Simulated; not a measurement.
CH3NOSi, SMILES `O=C1N[SiH2]1`. Charge 0, multiplicity 1.

```tsv
atom	x (Å)	y (Å)	z (Å)
O1	1.629	-0.067	-1.578
C2	0.772	-0.043	-0.746
N3	-0.020	0.889	-0.161
Si4	-0.432	-0.644	0.553
H5	-0.076	1.889	-0.309
H6	-0.093	-0.837	1.984
H7	-1.781	-1.187	0.256
```

List the harmonic frequencies (cm⁻¹, unscaled) at PBE0-D4/def2-TZVP. (An estimate is asked.)

Computed: 266, 407, 574, 584, 632, 650, 714, 773, 966, 1129, 1179, 1897, 2226, 2243, 3550.

Is this a minimum?

Yes, all 15 modes are real.

Give the ideal-gas thermochemistry at 298.15 K and 1 bar (rigid rotor, harmonic oscillator; point group Cs, symmetry number 1).

Zero-point energy 106.4 kJ/mol; H(298) − E = 120.7 kJ/mol; entropy 285.6 J/(mol·K), of which translation 162.4, rotation 102.1, vibration 21.1; G(298) − E = 35.5 kJ/mol.

Wall times of runs on this molecule (7 atoms): PBE0-D4/def2-TZVP relaxation, 21 s; PBE0-D4/def2-TZVP vibrational analysis, 60 s. They ran on 2 threads of Arm Neoverse V2. The hosts were shared with other jobs. The program was a development build.
